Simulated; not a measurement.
The gradient vanishes at this geometry of [ScF2]+ (point group C2v).

```xyz
3

Sc     0.9423     0.5538     0.2373
F     -0.7009     0.4036    -0.7936
F     -0.2413    -0.9573     0.5563
```
Charge +1, spin multiplicity 3.

### Question
A frequency calculation with r2SCANh/def2-TZVP, unrestricted follows. What does it show?

### Answer
Minimum. Harmonic wavenumbers (cm⁻¹): 316, 361, 609. At this level the state lies 116.3 kcal/mol above the end found at multiplicity 1. At this point <S²> = 2.01.
